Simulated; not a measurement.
Species: Ho. Configuration: [Xe] 4f11 6s2.

Method: Dirac Kohn-Sham, LDA (Slater exchange, Perdew-Zunger correlation), spin-unpolarised, spherical densities, finite nucleus; open shells fill j = l - 1/2 first; Fermi nuclear charge, rms radius 5.2022 fm; computed with a radial shooting solver on a logarithmic mesh with Libxc functionals.

Energy parts (eV):
part                      energy
total                 -343386.50
kinetic                377656.00
electron-nucleus      -848319.75
Hartree                134450.85
exchange-correlation    -7173.60

Orbitals (lengths in bohr, moments of r in powers of bohr; r(90%) holds 90 % of the orbital's charge):
\begin{tabular}{lrrrr}
orbital & occ. & eigenvalue (eV) & r(90%) & small-component weight \\ \hline
1s1/2 & 2 & -55373.01 & 0.0376 & 6.26e-02 \\
2s1/2 & 2 & -9258.297 & 0.136 & 1.39e-02 \\
2p1/2 & 2 & -8816.296 & 0.120 & 1.40e-02 \\
2p3/2 & 4 & -7960.373 & 0.130 & 1.29e-02 \\
3s1/2 & 2 & -2067.027 & 0.337 & 4.47e-03 \\
3p1/2 & 2 & -1872.917 & 0.330 & 4.42e-03 \\
3p3/2 & 4 & -1694.214 & 0.348 & 4.10e-03 \\
3d3/2 & 4 & -1359.712 & 0.320 & 3.99e-03 \\
3d5/2 & 6 & -1320.628 & 0.326 & 3.90e-03 \\
4s1/2 & 2 & -407.5985 & 0.747 & 1.44e-03 \\
4p1/2 & 2 & -330.5068 & 0.770 & 1.36e-03 \\
4p3/2 & 4 & -290.2360 & 0.816 & 1.24e-03 \\
4d3/2 & 4 & -162.9782 & 0.889 & 1.06e-03 \\
4d5/2 & 6 & -155.6722 & 0.906 & 1.03e-03 \\
5s1/2 & 2 & -50.3929 & 1.85 & 2.93e-04 \\
5p1/2 & 2 & -29.5785 & 2.14 & 2.28e-04 \\
5p3/2 & 4 & -24.5234 & 2.31 & 1.96e-04 \\
6s1/2 & 2 & -3.9451 & 5.97 & 2.82e-05 \\
4f5/2 & 6 & -3.8181 & 1.48 & 6.03e-04 \\
4f7/2 & 5 & -2.8410 & 1.53 & 5.87e-04 \\
\end{tabular}

The highest occupied level is 4f7/2 at -2.841 eV. Summed over all electrons, <r^2> = 75.54 bohr^2, which gives a Langevin (diamagnetic) susceptibility term of -59.8 x 10^-6 cm^3/mol.

Timing: the run behind this needed 0.17 s of wall time on one thread (processor not recorded).
